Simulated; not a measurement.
Results of a calculation; reference values are marked as such.
Fractional charge and spin in the 7s shell of lawrencium: the spin-up occupation runs from 0 to 1 and the spin-down occupation from 0 to 1; the fullest corner is Lr+, [Rn] 5f14 7s(up 1, down 1). Code: a radial shooting solver on a logarithmic mesh with Libxc functionals. Model: scalar-relativistic Kohn-Sham, BLYP, spin-polarised, spherical densities, point nucleus. Energy (eV) minus the two flat planes that join the four corners (they meet along the diagonal where the two added fractions sum to one electron); zero is where a piecewise linear energy would lie.

| down \ up | 0 | 0.5 | 1 |
|---|---|---|---|
| 0 | 0.000 | -0.899 | 0.000 |
| 0.5 | -0.899 | 0.152 | -0.831 |
| 1 | 0.000 | -0.831 | 0.000 |

Corners above the fullest one (they belong to Lr2+ and the next ion): (up 1, down 0) 14.719 eV, (up 0, down 1) 14.719 eV, (up 0, down 0) 36.973 eV. With half an added electron in each spin the energy lies 0.152 eV from the planes (fractional-spin error, the static-correlation error of a stretched bond), and with half an added electron in spin up alone -0.899 eV (fractional-charge error). For a frontier s shell over closed shells the exact functional lies on the planes.

Cost: 6 timed runs behind this needed 0.31 to 0.33 s of wall time each (median 0.32 s), on one thread (processor not recorded).
